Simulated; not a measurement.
A nudged elastic band was laid between two geometries of BCl2H3O (7 atoms, charge 0, multiplicity 1).

These are results of RKS B3LYP-D4/def2-SVP, not measurements.

```
movable images  : 9
climbing image  : yes
spring          : 5.0 eV/Å²
optimiser       : quadratic models (default)
start path      : through a guess of the saddle point
force threshold : 0.05 eV/Å
iteration limit : 60
end points      : relaxed
```

Image 0:

```xyz
7
Properties=species:S:1:pos:R:3
B 0.025 0.004 0.196
H 0.352 0.751 1.075
Cl 1.262 -0.201 -1.147
Cl -1.713 0.191 -0.370
O 0.002 -1.521 0.878
H 0.609 -2.054 0.329
H -0.902 -1.857 0.719
```

Image 10:

```xyz
7
Properties=species:S:1:pos:R:3
B 0.517 -0.257 -0.784
H -1.386 -1.012 1.954
Cl 1.555 0.062 -2.167
Cl -0.903 0.778 -0.494
O 0.810 -1.275 0.033
H 0.188 -1.379 0.768
H -1.146 -1.604 2.370
```

Task: What changes between the two ends?

Result: Bonds broken: B1–H2, O5–H7. Bonds formed: H2–H7. BCl2H3O becomes BCl2HO + H2.

Task: Give the energies along the band, and the barrier.

Result: It converged. The highest image is number 4 of 0 to 10, 1.23 eV above the first end and 2.03 eV above the last; the last end lies 0.79 eV below the first. Neighbouring images differ by up to 1.7 eV, so the band resolves the path poorly. A vibrational analysis at the climbing image gives one clearly imaginary mode, 1445i cm⁻¹: a first-order saddle point. The orbitals stay closed-shell, which can raise the energy where a bond breaks towards radicals; this wasn't checked here.

| image | path coordinate (Å) | energy (eV) | B1–H2 (Å) | O5–H7 (Å) | H2–H7 (Å) |
| --- | --- | --- | --- | --- | --- |
| 0 | 0.00 | 0.00 | 1.20 | 0.98 | 2.92 |
| 1 | 0.77 | 0.04 | 1.20 | 0.97 | 2.65 |
| 2 | 1.53 | 0.08 | 1.20 | 0.97 | 2.36 |
| 3 | 2.30 | 0.18 | 1.21 | 0.97 | 1.93 |
| 4 | 3.07 | 1.23 | 1.37 | 1.27 | 1.04 |
| 5 | 3.93 | -0.42 | 2.19 | 2.08 | 0.76 |
| 6 | 4.79 | -0.74 | 2.95 | 2.75 | 0.76 |
| 7 | 5.65 | -0.76 | 3.27 | 3.03 | 0.76 |
| 8 | 6.52 | -0.76 | 3.34 | 3.27 | 0.76 |
| 9 | 7.38 | -0.78 | 3.41 | 3.18 | 0.76 |
| 10 | 8.24 | -0.79 | 3.42 | 3.07 | 0.76 |

Task: What is the geometry of the highest image?

Result: 
```xyz
7
Properties=species:S:1:pos:R:3:forces:R:3
B 0.020 -0.321 -0.040 0.03 0.00 -0.04
H 0.043 0.202 1.228 0.00 0.00 0.03
Cl 1.416 0.350 -0.934 -0.02 -0.01 0.01
Cl -1.641 -0.073 -0.704 0.00 0.00 0.00
O 0.248 -1.760 0.452 -0.04 0.01 0.00
H -0.584 -2.256 0.368 0.02 -0.03 -0.01
H 0.133 -0.829 1.311 0.01 0.03 0.01
```

The run took 6.2 min on 1 thread of AMD EPYC 9B14 (Zen 4) (shared host), peak memory 0.18 GiB.
